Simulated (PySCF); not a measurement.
Work out the structure from these simulated measurements.

Formula: C4H13NSSi.

| Property | Result |
| --- | --- |
| 13C NMR | chemical shifts (computed TMS as zero) by class: 40.2 (1 C), 32.1 (1 C), 29.7 (2 C) ppm [GIAO PBE0/pcSseg-1] |
| Dipole | 1.09 D [PBE0/pcSseg-1] |
| 1H NMR | chemical shifts (computed TMS as zero) by class: 5.54 (2 H), 2.95 (1 H), 2.82 (3 H), 1.51 (6 H), -0.36 (1 H) ppm [GIAO PBE0/pcSseg-1] |
| Rotational structure | rotational constants A, B, C: 3.916, 0.809, 0.794 GHz [GFN2-xTB] |
| NMR, other nuclei | isotropic shieldings of nuclei other than C and H, by class: 264 (1 N), 384 (1 Si), 594 (1 S) ppm [GIAO PBE0/pcSseg-1] |

The electronic properties come from PySCF, for the isolated species, density fitting. Levels stand in brackets. Geometry: GFN2-xTB, one conformer, isolated molecule. GFN2-xTB frequencies show an imaginary mode (27i cm⁻¹), so this geometry is no minimum at that level. NMR classes are plain means over equivalent atoms (diastereotopic ones count apart unless rotation or inversion swaps them), as if these changed places fast.

Q: Give a SMILES that accounts for the data.

A: Numbering: `[CH3:1][NH:2][SiH2:3][S:4][CH:5]([CH3:6])[CH3:7]`. Its formula, C4H13NSSi, gives 0 degrees of unsaturation, so no ring and no π bond. 4 carbons fall into 3 classes; from least to most shielded: sp3 carbon bound to sulfur [C5] (40.2 ppm), N-methyl carbon [C1] (32.1 ppm), methyl carbon [C6/C7] (29.7 ppm, 2 C). Hydrogen classes from least to most shielded: 2 H on an SiH2 silicon, Si3 (5.54 ppm), 1 H on an sp3 carbon bound to sulfur, C5 (2.95 ppm), 3 H on an N-methyl carbon, C1 (2.82 ppm), 6 H on 2 methyl carbons, C6/C7 (1.51 ppm), 1 H on a silicon-bound nitrogen, N2 (-0.36 ppm). The other shieldings belong to: 264 ppm, silicon-bound nitrogen [N2]; 384 ppm, SiH2 silicon [Si3]; 594 ppm, sulfur bonded to C and Si [S4]. The optimised geometry has point group C1 and is an asymmetric top. Structure: `CN[SiH2]SC(C)C`. Computed isomers that give other values at the same levels: `CS[SiH2]NC(C)C` (13C chemical shifts (computed TMS as zero) by class: 46.9 (1 C), 29.2 (2 C), 14.5 (1 C) ppm); `CC(C)(CN)[SiH2]S` (13C chemical shifts (computed TMS as zero) by class: 59.2 (1 C), 28.1 (1 C), 25.4 (2 C) ppm); `CCCN(C)[SiH2]S` (13C chemical shifts (computed TMS as zero) by class: 56.9 (1 C), 38.0 (1 C), 24.6 (1 C), 12.9 (1 C) ppm). The assignments are read from this structure; whether some other isomer fits the data as well wasn't checked.

The values belong to the conformer `[CH3:1][NH:2][SiH2:3][S:4][CH:5]([CH3:6])[CH3:7]`: C1–N2–Si3–S4 174°, N2–Si3–S4–C5 173°, Si3–S4–C5–C6 62°.

Time and hardware: 4 timed runs behind this (PBE0/pcSseg-1 NMR shielding; inputs of 20 atoms) needed 34 to 77 s of wall time each, on one thread of various Arm Neoverse and Intel Xeon processors. The hosts were shared with other jobs, which can slow a run.
